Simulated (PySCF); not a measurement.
Isomers of C4H10Si, mass 86.055 u with the commonest isotopes. Computed with PBE0-D3(BJ)/def2-SVP geometry optimisation, gas phase in PySCF 2.14.0. One conformer each, none proved a minimum here; rigid rotors.

Question: Order these by dipole moment, largest first.
A. `[CH3:1][CH:2]1[CH2:3][SiH2:4][CH2:5]1` with C1–C2–C3–Si4 149°, C2–C3–Si4–C5 -19°, C3–Si4–C5–C2 19°, C1–C2–C5–Si4 -149°
B. `[CH2:1]=[CH:2][CH2:3][SiH2:4][CH3:5]` with C1–C2–C3–Si4 103°, C2–C3–Si4–C5 -61°
C. `[CH2:1]=[CH:2][SiH2:3][CH2:4][CH3:5]` with C1–C2–Si3–C4 4°, C2–Si3–C4–C5 180°
D. `[CH2:1]1[CH2:2][CH2:3][SiH2:4][CH2:5]1` with C5–C1–C2–C3 -50°, C1–C2–C3–Si4 37°, C2–C3–Si4–C5 -13°, C3–Si4–C5–C1 -13°

Answer: C (0.85 D), D (0.70 D), A (0.56 D), B (0.38 D).

Question: Order these by rotational constant C, largest first.
A. `[CH2:1]=[CH:2][SiH2:3][CH2:4][CH3:5]` with C1–C2–Si3–C4 4°, C2–Si3–C4–C5 180°
B. `[CH2:1]1[CH2:2][CH2:3][SiH2:4][CH2:5]1` with C5–C1–C2–C3 -50°, C1–C2–C3–Si4 37°, C2–C3–Si4–C5 -13°, C3–Si4–C5–C1 -13°
C. `[CH2:1]=[C:2]([CH3:3])[SiH2:4][CH3:5]` with C1–C2–Si4–C5 -123°
D. `[CH2:1]=[CH:2][CH2:3][SiH2:4][CH3:5]` with C1–C2–C3–Si4 103°, C2–C3–Si4–C5 -61°
E. `[CH3:1][CH:2]1[CH2:3][SiH2:4][CH2:5]1` with C1–C2–C3–Si4 149°, C2–C3–Si4–C5 -19°, C3–Si4–C5–C2 19°, C1–C2–C5–Si4 -149°

Answer: B (2649 MHz), E (2325 MHz), C (2058 MHz), D (1894 MHz), A (1680 MHz).

Question: Order these by radius of gyration √(Σ m r²/M), smallest first.
A. `[CH2:1]1[CH2:2][CH2:3][SiH2:4][CH2:5]1` with C5–C1–C2–C3 -50°, C1–C2–C3–Si4 37°, C2–C3–Si4–C5 -13°, C3–Si4–C5–C1 -13°
B. `[CH2:1]=[CH:2][CH2:3][SiH2:4][CH3:5]` with C1–C2–C3–Si4 103°, C2–C3–Si4–C5 -61°
C. `[CH2:1]=[CH:2][SiH2:3][CH2:4][CH3:5]` with C1–C2–Si3–C4 4°, C2–Si3–C4–C5 180°
D. `[CH2:1]=[C:2]([CH3:3])[SiH2:4][CH3:5]` with C1–C2–Si4–C5 -123°
E. `[CH3:1][CH:2]1[CH2:3][SiH2:4][CH2:5]1` with C1–C2–C3–Si4 149°, C2–C3–Si4–C5 -19°, C3–Si4–C5–C2 19°, C1–C2–C5–Si4 -149°

Answer: A (1.536 Å), E (1.632 Å), D (1.759 Å), B (1.809 Å), C (1.889 Å).

```
       SMILES  point group  Ia (u·Å²)  Ib (u·Å²)  Ic (u·Å²)      κ  μa (D)  μb (D)  μc (D)
  C=C[SiH2]CC      near Cs      60.71     252.34     300.87  -0.90    0.09    0.84    0.02
 CC1C[SiH2]C1           Cs      60.95     180.30     217.35  -0.84    0.56    0.00    0.05
  C=CC[SiH2]C           C1      82.85     213.56     266.76  -0.78    0.05    0.28    0.25
 C1CC[SiH2]C1           C2      92.41     122.78     190.77   0.04    0.70    0.00    0.00
C=C(C)[SiH2]C           C1      86.94     200.00     245.55  -0.75    0.04    0.75    0.45
```

Run times: 5 timed runs behind this (PBE0-D3(BJ)/def2-SVP geometry optimisation; inputs of 15 atoms) took 26 to 73 s of wall time each (median 52 s), on one thread of Arm Neoverse V1 or Arm Neoverse V2 (where recorded). Some hosts were shared, so the times are rough.
